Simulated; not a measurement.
Start from `COC(CCl)(OC)OC` and change one atom or group to get `COC(OC)(OC)OC`.

PBE0-D4/def2-TZVP geometries, multiplicity 1. Each molecule was computed in one conformer, which needn't be the lowest.

```
                                          property  `COC(CCl)(OC)OC`
              HOMO–LUMO gap (PBE0/def2-TZVPP) / eV              8.65
                 HOMO energy (PBE/def2-TZVPP) / eV             -6.10
                LUMO energy (PBE0/def2-TZVPP) / eV              1.02
size of the dipole moment (ωB97M-V/def2-TZVPP) / D              1.86
  size of the dipole moment (B3LYP/def2-TZVPP) / D              1.86
               LUMO energy (B3LYP/def2-TZVPP) / eV              0.72
```

Problem. Give the same properties after the change, and the shifts. (Estimate.)

Solution. The program gave:
| property | `COC(OC)(OC)OC` | shift |
| --- | --- | --- |
| HOMO–LUMO gap (PBE0/def2-TZVPP) / eV | 9.47 | 0.82 |
| HOMO energy (PBE/def2-TZVPP) / eV | -6.33 | -0.23 |
| LUMO energy (PBE0/def2-TZVPP) / eV | 1.48 | 0.46 |
| size of the dipole moment (ωB97M-V/def2-TZVPP) / D | 0.00 | -1.86 |
| size of the dipole moment (B3LYP/def2-TZVPP) / D | 0.00 | -1.86 |
| LUMO energy (B3LYP/def2-TZVPP) / eV | 1.14 | 0.42 |

With PBE0 the HOMO falls by 0.36 eV and the LUMO rises by 0.46 eV, so the gap widens by about 0.82 eV. PBE moves the HOMO by -0.23 eV and ωB97M-V by -0.44 eV.

B3LYP here is the variant with VWN-RPA as its local correlation; programs differ in this.

Positive LUMOs are unbound, so they and the gaps depend on the basis.

Wall-clock times of runs on species here (20 to 21 atoms): PBE0-D4/def2-TZVPP single point (2 runs), 2.7 to 9 s each; B97M-V/def2-TZVPP single point (2 runs), 3.4 to 11 s each; wB97M-V/def2-TZVPP single point (2 runs), 8 to 9 s each; PBE0-D4/def2-TZVP relaxation (2 runs), 15 to 21 s each. They ran on one NVIDIA H100 GPU, with 4 threads of AMD EPYC 7R13. The hosts and some GPUs were shared with other jobs. The program was a development build.
